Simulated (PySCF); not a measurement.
Cl2Mg, charge +1, doublet, geometry from GFN2-xTB (such geometries of metal compounds can be far from the true shape) (a state made from the parent by changing its charge; the spin is typed, not shown lowest).

The PySCF input:
```python
from pyscf import gto, scf, dft

mol = gto.M(
    atom='''
Mg    0.00000000    0.00000000    0.00000000
Cl   -0.00000000   -0.00000000   -2.17107165
Cl    0.00000000    0.00000000    2.17107165
''',
    basis='def2-svp',
    charge=1,
    spin=1,
    verbose=4,
)

mf = dft.UKS(mol)
mf.xc = 'b3lyp'
mf.kernel()
```

Question: Predict the HOMO energy from B3LYP/def2-SVP (PySCF).

Answer: -14.35 eV

Question: What nuclear repulsion energy does B3LYP/def2-SVP give?

Answer: 134.6664 Eh

Question: Predict the number of basis functions from B3LYP/def2-SVP.

Answer: 54

These values belong to the state on which the SCF converged, which isn't shown to be the lowest.
